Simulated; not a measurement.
Results at the PBE0-D4/def2-TZVP geometry: LUMO energy (ωB97M-V/def2-TZVPP) -1.08 eV; size of the dipole moment (ωB97M-V/def2-TZVPP) 2.59 D; LUMO energy (PBE0/def2-TZVPP) -3.24 eV.

Each molecule was computed in one conformer, which needn't be the lowest.

Q: Which molecule gave them?
A. `C[N](C)[Ti]([F])([Cl])[SeH]`
B. `[NH2][Ti]([NH2])([NH2])[F]`
C. `C[O][Ti]([O]C)([O]C)[O]C`
D. `[OH][Ti]([Cl])([Cl])[Cl]`

A: D. The others give `C[N](C)[Ti]([F])([Cl])[SeH]`: -0.30, 4.38, -2.45; `[NH2][Ti]([NH2])([NH2])[F]`: 1.13, 2.08, -1.00; `C[O][Ti]([O]C)([O]C)[O]C`: 1.36, 0.00, -0.68.

Wall-clock times of runs on species here: PBE0-D4/def2-TZVP vibrational analysis (2 runs), 77 s to 3.1 min each. They ran on 4 threads of Arm Neoverse V1 or Intel Xeon Platinum 8488C. Shared hosts; development build.
